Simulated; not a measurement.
Geometry optimisation, RHF/def2-SVP.

Input file:

```yaml
crystal:
  periodic: [false, false, false]
  atoms:
    - { symbol: C, position_ang: [-2.31126, 1.3498, -1.32188] }
    - { symbol: Si, position_ang: [-0.71372, 0.97264, -0.87947] }
    - { symbol: C, position_ang: [0.88307, 0.27644, -0.15712] }
    - { symbol: Si, position_ang: [0.49701, -1.17077, 1.02871] }
    - { symbol: H, position_ang: [-2.4848, 2.14909, -2.03658] }
    - { symbol: H, position_ang: [1.4297, 1.05625, 0.38575] }
    - { symbol: H, position_ang: [1.54338, -0.07548, -0.9582] }
    - { symbol: H, position_ang: [1.03826, -0.82309, 2.3441] }
    - { symbol: H, position_ang: [1.17578, -2.36098, 0.51188] }
    - { symbol: H, position_ang: [-0.94997, -1.387, 1.10182] }
basis:
  gaussian: { orbitals: def2-SVP }
hamiltonian:
  xc: hf
relax:
  f_tol: 0.015
  max_steps: 40
```

Command:

```bash
$ dft run input.yaml --threads 1 --pin off --max-ram 2048MiB --backend cpu --events-out ev --progress --plain --runs-dir out
```

**Question.** Where does it end, and by what steps?

**Answer.** The run converged. After 26 steps the energy has fallen by 0.871 eV; H9 moved furthest, 1.21 Å.

| step | energy less start (eV) | largest force component (eV/Å) | accepted |
| --- | --- | --- | --- |
| 0 | 0.0000 | 3.156 | yes |
| 1 | -0.3207 | 1.889 | yes |
| 2 | -0.4764 | 2.028 | yes |
| 3 | -0.4789 | 3.416 | yes |
| 4 | -0.6933 | 0.901 | yes |
| 5 | -0.7202 | 0.287 | yes |
| 6 | -0.7299 | 0.345 | yes |
| 7 | -0.7363 | 0.363 | yes |
| 8 | -0.7413 | 0.124 | yes |
| 9 | -0.7430 | 0.068 | yes |
| 10 | -0.7444 | 0.029 | yes |
| 11 | -0.7454 | 0.082 | yes |
| 12 | -0.7467 | 0.093 | yes |
| 13 | -0.7509 | 0.377 | yes |
| 14 | -0.7631 | 0.360 | yes |
| 15 | -0.7886 | 0.412 | yes |
| 16 | -0.8017 | 0.590 | yes |
| 17 | -0.8180 | 0.980 | yes |
| 18 | -0.7045 | 1.481 | no |
| 19 | -0.8645 | 0.159 | yes |
| 20 | -0.8618 | 0.143 | no |
| 21 | -0.8694 | 0.047 | yes |
| 22 | -0.8706 | 0.027 | yes |
| 23 | -0.8709 | 0.027 | yes |
| 24 | -0.8712 | 0.021 | yes |
| 25 | -0.8710 | 0.076 | no |
| 26 | -0.8713 | 0.007 | yes |

```xyz
10
Properties=species:S:1:pos:R:3
C -1.768 1.063 -1.353
Si -0.123 0.959 -1.558
C 0.966 0.442 -0.091
Si 0.326 -1.025 0.924
H -2.795 1.256 -1.609
H 1.044 1.313 0.568
H 1.974 0.233 -0.457
H 1.338 -1.416 1.937
H 0.072 -2.190 0.044
H -0.927 -0.648 1.615
```

Time of the run: 31 s on 1 thread of AMD EPYC 9R45 96-Core Processor (Zen 5), on a shared host, peak memory 0.18 GiB.
